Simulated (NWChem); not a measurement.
System: BNH4F2; SMILES of its parts FBF.N

```xyz
8

B      0.4251    -0.2334     0.0000
H      1.6501    -0.1681     0.0000
F     -0.1384    -0.7371     1.1501
F     -0.1384    -0.7371    -1.1501
N     -0.0928     1.3603     0.0000
H      0.2397     1.8520    -0.8297
H      0.2397     1.8520     0.8297
H     -1.1152     1.3771     0.0000
```
Atoms are numbered in this order, from 1.

The geometry was optimised at PBE0/def2-SVP.

Symmetry labels are those of Cs in the frame above (b1 and b2, or b-type labels, depend on it).

Problem. List the 4 lowest vertical singlet excitations and the 4 lowest triplet ones from B3LYP/6-31G* (spherical d), full TDDFT (NWChem).

Solution. 
| state | energy (eV) | oscillator strength | symmetry | leading excitation (squared amplitude) |
|---|---|---|---|---|
| S1 | 7.46 | 0.047 | a' | HOMO → LUMO (1.00) |
| S2 | 8.94 | 0.000 | a" | HOMO−1 → LUMO (0.99) |
| S3 | 9.19 | 0.009 | a" | HOMO → LUMO+1 (0.96) |
| S4 | 9.24 | 0.031 | a' | HOMO−2 → LUMO (0.99) |
| T1 | 7.22 | spin-forbidden | a' | HOMO → LUMO (0.98) |
| T2 | 8.90 | spin-forbidden | a" | HOMO−1 → LUMO (0.99) |
| T3 | 8.99 | spin-forbidden | a' | HOMO−2 → LUMO (0.96) |
| T4 | 9.01 | spin-forbidden | a' | HOMO → LUMO+2 (0.96) |
